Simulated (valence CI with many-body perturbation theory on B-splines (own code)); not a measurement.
Hs²⁵⁺: E2, M1 decay

Computed by configuration interaction combined with many-body perturbation theory (CI+MBPT): five valence electrons over a frozen Dirac-Fock core [Xe] 4f14 5d10, a basis of 7 s, 7 p, 7 d, 7 f, 4 g, 2 h functions for each j, with the one-electron correlation potential Σ1, the two-electron term Σ2, the three-electron term Σ3, Breit, model QED; selected CI, second order for the rest, scaled by the run's own slope (own B-spline code, finite nucleus).

No measured levels were compared; by estimate terms of the open shell hold to a few per cent of their energy, and close levels can change places; configurations with another count of f electrons can be misplaced by thousands of cm⁻¹. Among the levels kept, up to 1100 cm⁻¹ of a level comes from second order outside the variational space, and about a tenth of that is noise between levels of different J, which matters for small intervals. The start configuration was taken from a lighter ion of the sequence.

Lines 1 to 50 of 120 in falling wavelength, among levels below 27.882 eV, chosen from the decays that carry over 1 % of a level's rate. Wavelengths and rates use the calculated energies, so an error of 2000 cm⁻¹ moves a line at 1473 nm by 29 % and its rate by three times that or more. Electric multipoles are in the length gauge, E1 and E2 with the static RPA response of the core. Weak lines are less certain than strong ones. Lines between different terms over intervals too small for the method are left out, as are lines whose strength nearly cancels.

Levels are named by their leading jj configuration (3d3/2^4 stands for four electrons in 3d with j = 3/2), which in mixed levels can hold well under half, so a name can repeat and another be missing. Letters in brackets count levels of one name in rising energy.

```
λ vac (nm)                            Upper                            Lower  Type   A (s⁻¹)  Branch %
      1473    (5f5/2^3 5f7/2 6s) J=15/2 [a]    (5f5/2^3 5f7/2 6s) J=13/2 [a]    M1  1.25e+01      13.4
     811.4               (5f5/2^4 6s) J=9/2               (5f5/2^4 6s) J=7/2    M1  8.31e+01       3.8
     807.1      (5f5/2^2 5f7/2 6s^2) J=15/2      (5f5/2^2 5f7/2 6s^2) J=13/2    M1  2.06e+01     100.0
     725.5   (5f5/2^2 5f7/2 6s^2) J=9/2 [a]  (5f5/2^2 5f7/2 6s^2) J=11/2 [a]    M1  2.04e+01       1.1
     695.2      (5f5/2 5f7/2^2 6s^2) J=15/2  (5f5/2 5f7/2^2 6s^2) J=13/2 [a]    M1  2.16e+01       1.0
     689.5    (5f5/2^3 5f7/2 6s) J=13/2 [a]    (5f5/2^3 5f7/2 6s) J=11/2 [a]    M1  1.65e+02      56.2
     677.9             (5f5/2^3 6s^2) J=5/2             (5f5/2^3 6s^2) J=3/2    M1  4.02e+00      92.0
     625.2   (5f5/2^2 5f7/2 6s^2) J=9/2 [b]   (5f5/2^2 5f7/2 6s^2) J=7/2 [b]    M1  6.82e+01       6.4
     608.6    (5f5/2^3 5f7/2 6s) J=13/2 [b]    (5f5/2^3 5f7/2 6s) J=13/2 [a]    M1  3.94e+01       1.2
     575.9     (5f5/2^3 5f7/2 6s) J=9/2 [b]     (5f5/2^3 5f7/2 6s) J=9/2 [a]    M1  8.71e+01       1.7
     518.0       (5f5/2^2 5f7/2 6s^2) J=1/2   (5f5/2^2 5f7/2 6s^2) J=3/2 [a]    M1  4.45e+01       1.5
     515.0   (5f5/2^2 5f7/2 6s^2) J=3/2 [b]   (5f5/2^2 5f7/2 6s^2) J=3/2 [a]    M1  6.65e+01       1.9
     485.6  (5f5/2 5f7/2^2 6s^2) J=11/2 [b]   (5f5/2 5f7/2^2 6s^2) J=9/2 [a]    M1  6.23e+01       2.3
     479.9      (5f5/2^2 5f7/2 6s^2) J=13/2  (5f5/2^2 5f7/2 6s^2) J=11/2 [a]    M1  1.86e+02      99.9
     467.1  (5f5/2^2 5f7/2 6s^2) J=11/2 [b]      (5f5/2^2 5f7/2 6s^2) J=13/2    M1  1.57e+01       3.2
     403.1      (5f5/2 5f7/2^2 6s^2) J=17/2      (5f5/2 5f7/2^2 6s^2) J=15/2    M1  8.94e+01       5.3
     374.8     (5f5/2^3 5f7/2 6s) J=1/2 [a]               (5f5/2^4 6s) J=3/2    M1  6.19e+02      10.4
     369.8  (5f5/2^2 5f7/2^2 6s) J=15/2 [a]    (5f5/2^3 5f7/2 6s) J=13/2 [b]    M1  3.42e+02       3.3
     368.5   (5f5/2^2 5f7/2 6s^2) J=5/2 [a]             (5f5/2^3 6s^2) J=5/2    M1  8.77e+01       6.0
     363.9   (5f5/2^2 5f7/2 6s^2) J=3/2 [a]             (5f5/2^3 6s^2) J=5/2    M1  4.68e+01       3.8
     351.3  (5f5/2^2 5f7/2 6s^2) J=11/2 [b]   (5f5/2^2 5f7/2 6s^2) J=9/2 [a]    M1  5.57e+01      11.3
     347.3     (5f5/2^3 5f7/2 6s) J=3/2 [d]               (5f5/2^4 6s) J=1/2    M1  7.72e+02       5.6
     345.0  (5f5/2^2 5f7/2^2 6s) J=17/2 [a]    (5f5/2^3 5f7/2 6s) J=15/2 [b]    M1  3.71e+02       4.0
     339.8    (5f5/2^3 5f7/2 6s) J=11/2 [a]               (5f5/2^4 6s) J=9/2    M1  1.50e+03      90.2
     338.3   (5f5/2^2 5f7/2 6s^2) J=7/2 [a]             (5f5/2^3 6s^2) J=5/2    M1  2.43e+01       1.3
     329.3  (5f5/2 5f7/2^2 6s^2) J=11/2 [a]  (5f5/2^2 5f7/2 6s^2) J=11/2 [b]    M1  8.69e+01       2.6
     323.3    (5f5/2^3 5f7/2 6s) J=13/2 [b]    (5f5/2^3 5f7/2 6s) J=11/2 [a]    M1  2.86e+02       8.9
     312.3     (5f5/2^3 5f7/2 6s) J=3/2 [a]               (5f5/2^4 6s) J=3/2    M1  4.75e+02       3.5
     296.9   (5f5/2 5f7/2^2 6s^2) J=3/2 [a]   (5f5/2^2 5f7/2 6s^2) J=5/2 [b]    M1  1.88e+02       2.9
     289.0   (5f5/2^2 5f7/2 6s^2) J=9/2 [b]   (5f5/2^2 5f7/2 6s^2) J=9/2 [a]    M1  1.04e+02       9.7
     287.5  (5f5/2^2 5f7/2^2 6s) J=17/2 [a]        (5f5/2^3 5f7/2 6s) J=17/2    M1  9.78e+02      10.7
     283.0   (5f5/2 5f7/2^2 6s^2) J=9/2 [a]   (5f5/2^2 5f7/2 6s^2) J=7/2 [b]    M1  5.91e+01       1.1
     282.9     (5f5/2^3 5f7/2 6s) J=7/2 [b]               (5f5/2^4 6s) J=5/2    M1  1.63e+03      21.9
     282.8   (5f5/2 5f7/2^2 6s^2) J=9/2 [b]   (5f5/2^2 5f7/2 6s^2) J=9/2 [b]    M1  5.41e+02      15.2
     282.4  (5f5/2 5f7/2^2 6s^2) J=13/2 [a]      (5f5/2^2 5f7/2 6s^2) J=13/2    M1  3.57e+02       8.0
     279.7  (5f5/2 5f7/2^2 6s^2) J=13/2 [b]  (5f5/2 5f7/2^2 6s^2) J=13/2 [a]    M1  7.02e+01       2.2
     272.6  (5f5/2^2 5f7/2^2 6s) J=15/2 [a]    (5f5/2^3 5f7/2 6s) J=15/2 [a]    M1  6.54e+02       6.3
     267.3      (5f5/2 5f7/2^2 6s^2) J=15/2      (5f5/2^2 5f7/2 6s^2) J=15/2    M1  8.08e+02      39.1
     267.3     (5f5/2^3 5f7/2 6s) J=5/2 [b]               (5f5/2^4 6s) J=5/2    M1  2.67e+02       5.9
     263.6             (5f5/2^3 6s^2) J=5/2             (5f5/2^3 6s^2) J=9/2    E2  3.46e-01       7.9
     262.8   (5f5/2 5f7/2^2 6s^2) J=7/2 [a]   (5f5/2^2 5f7/2 6s^2) J=7/2 [b]    M1  1.43e+02       3.2
     260.5   (5f5/2^2 5f7/2 6s^2) J=7/2 [b]             (5f5/2^3 6s^2) J=5/2    M1  1.55e+03      82.9
     256.3  (5f5/2^2 5f7/2^2 6s) J=13/2 [a]    (5f5/2^3 5f7/2 6s) J=13/2 [a]    M1  3.39e+02       1.6
     251.2   (5f5/2^2 5f7/2 6s^2) J=7/2 [c]   (5f5/2^2 5f7/2 6s^2) J=5/2 [b]    M1  6.03e+02      10.6
     250.4  (5f5/2 5f7/2^2 6s^2) J=11/2 [b]   (5f5/2^2 5f7/2 6s^2) J=9/2 [b]    M1  3.36e+02      12.2
     242.5  (5f5/2^2 5f7/2^2 6s) J=17/2 [a]    (5f5/2^3 5f7/2 6s) J=15/2 [a]    M1  1.60e+02       1.7
     242.2   (5f5/2 5f7/2^2 6s^2) J=5/2 [a]   (5f5/2^2 5f7/2 6s^2) J=3/2 [b]    M1  2.54e+02       5.0
     240.3     (5f5/2^3 5f7/2 6s) J=5/2 [b]               (5f5/2^4 6s) J=3/2    M1  6.28e+02      13.9
     238.7   (5f5/2^2 5f7/2 6s^2) J=5/2 [a]             (5f5/2^3 6s^2) J=3/2    M1  1.29e+03      88.6
     236.8   (5f5/2^2 5f7/2 6s^2) J=3/2 [a]             (5f5/2^3 6s^2) J=3/2    M1  1.19e+03      96.1
```

The calculation behind this took 29 min (wall time) on one thread of Intel Xeon at 2.3 GHz. The host was shared with other jobs.
